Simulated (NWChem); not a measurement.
|  | SMILES | formula | geometry optimised at |
|---|---|---|---|
| A | [OH][GeH2][GeH3] | Ge2H6O | B3LYP/6-31G* (spherical d) |
| B | [BeH][O][SiH3] | BeSiH4O | B3LYP/6-31G* (spherical d) |
| C | [Cl][GeH2][O]C | CH5ClGeO | B3LYP/6-31G* (spherical d) |
| D | [OH][Ga]([F])[Br] | GaHOBrF | PBE0/def2-SVP |

Task: Rank by dipole moment, lowest first, as NWChem gives it at Hartree-Fock/STO-3G. Flexible species stand in one conformer each, which need not be the lowest.

Result: A (1.44 D), D (1.90 D), B (2.17 D), C (2.79 D)
